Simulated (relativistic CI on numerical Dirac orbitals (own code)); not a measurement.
**One change at a time: Md34+**

Base calculation: Dirac-Coulomb-Breit CI, KLI orbitals optimised for each configuration, QED by a radiative potential, unscaled Slater integrals.

Configurations in the expansion (outside the closed core [Kr] 4d10): 4f14 5s2 5p5, 4f14 5s 5p6, 4f14 5s2 5p4 5d, 4f14 5s 5p5 5d, 4f14 5s2 5p4 5f, 4f14 5s2 5p4 5g, 4f14 5s 5p5 5f, 4f13 5s2 5p6, 4f14 5p6 5d, 4f14 5s2 5p4 6s, 4f14 5s 5p4 5d2, 4f14 5s2 5p3 5d 5f, 4f14 5s 5p5 5g. Double excitations out of closed p, d and f shells are left out; levels of such configurations are missing from the list, as are those of other unlisted configurations, and high levels can miss mixing partners.

The lowest level and the first level of each name with at least 55 % of one term (blank where a level has no safe partner in the second run):

```tsv
Level	Base (eV)	Shift (eV)
4f14 5s2 5p5 2P°_3/2	0.000	0.000
4f14 5s2 5p5 2P°_1/2	127.454	+0.101
4f14 5s2 5p4 5d 2D_3/2	136.270	-0.148
4f14 5s2 5p4 5d 4F_9/2	149.540	+0.692
4f14 5s2 5p4 5d 2P_1/2	152.127	+0.598
4f14 5s 5p6 2S_1/2	217.503	+1.137
4f14 5s2 5p4 5d 4D_1/2	249.562	+1.333
4f14 5s2 5p4 5d 2G_7/2	256.912	+0.596
4f14 5s2 5p4 5d 2G_9/2	278.637	+0.647
4f14 5s2 5p4 5f 4D°_1/2	319.976	+0.361
4f14 5s2 5p4 5f 2G°_9/2	324.496	+0.376
4f14 5s2 5p4 5f 4G°_11/2	325.959	+0.185
4f14 5s 5p5 5d 4P°_1/2	343.019	+1.128
4f14 5s 5p5 5d 4P°_3/2	347.408	+0.718
4f14 5s 5p5 5d 2P°_1/2	361.429	-0.779
4f14 5s 5p5 5d 2F°_5/2	362.607	-0.879
4f14 5s 5p5 5d 4F°_9/2	367.445	+0.811
4f14 5s2 5p4 6s 4P_5/2	369.669	+0.049
4f14 5s2 5p4 6s 2P_3/2	371.832	-0.169
4f14 5s 5p5 5d 4D°_7/2	373.945	+0.179
4f14 5s2 5p4 6s 2S_1/2	377.570	-0.730
4f14 5s 5p5 5d 2F°_7/2	382.988	-0.665
```

At this charge energies of transitions that change n are usually good to better than 1 %, and those within a shell (Δn = 0) to a few per cent.

Task: One thing was changed in a second run, which moved the levels as shown. Which?
A. QED terms removed
B. valence Slater integrals scaled by 0.9
C. Breit term removed
D. configuration mixing switched off

Result: B. Valence Slater integrals scaled by 0.9. Scaling acts on the splittings between terms and on the mixing, and leaves the fine structure of pure LS terms nearly alone; in jj coupling it moves the levels of one term differently.

LS names give the leading component of a level, which can be under half, so a name can repeat, a term be missing and a line seem to break the LS rules.

Time and hardware: two timed runs behind this took 1.8 s of wall time each, on one thread of Arm Neoverse N1. The hosts were shared, so the times are rough.
